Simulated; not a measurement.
Problem. Predict a relaxed structure of W(C6H5CF3)(CO)3 (C10H5F3O3W), charge 0, singlet, at PBE-D4/def2-SVP.

Solution. 
Cartesian coordinates in Å:
```
W 0.200 0.815 -0.536
C -0.269 -0.919 0.989
C -0.430 -0.844 2.487
F -1.452 -0.029 2.836
F 0.695 -0.394 3.086
F -0.700 -2.068 3.008
C 1.017 -1.163 0.407
C 1.161 -1.324 -1.006
C 0.021 -1.135 -1.846
C -1.276 -0.910 -1.285
C -1.405 -0.754 0.126
H 1.895 -1.242 1.062
H 2.149 -1.518 -1.441
H 0.137 -1.193 -2.937
H -2.151 -0.788 -1.936
H -2.383 -0.519 0.568
C 0.513 1.914 -2.172
O 0.692 2.521 -3.154
C 1.704 1.819 0.306
O 2.599 2.359 0.825
C -0.992 2.279 0.107
O -1.724 3.096 0.506
```
The metal has 9 neighbours: C 2.36 Å, C 2.34 Å, C 2.39 Å, C 2.36 Å, C 2.39 Å, C 2.34 Å, C 2.00 Å, C 1.99 Å, C 1.99 Å. This is one stationary point.

In the def2 sets W takes a core potential; there is no spin–orbit coupling.

Timing: the PBE-D4/def2-SVP relaxation behind this (22 atoms in its input) took 17 s of wall time on one NVIDIA H100 GPU, with 2 threads of AMD EPYC 7R13. The host and GPU were shared with other jobs. The program was a development build.
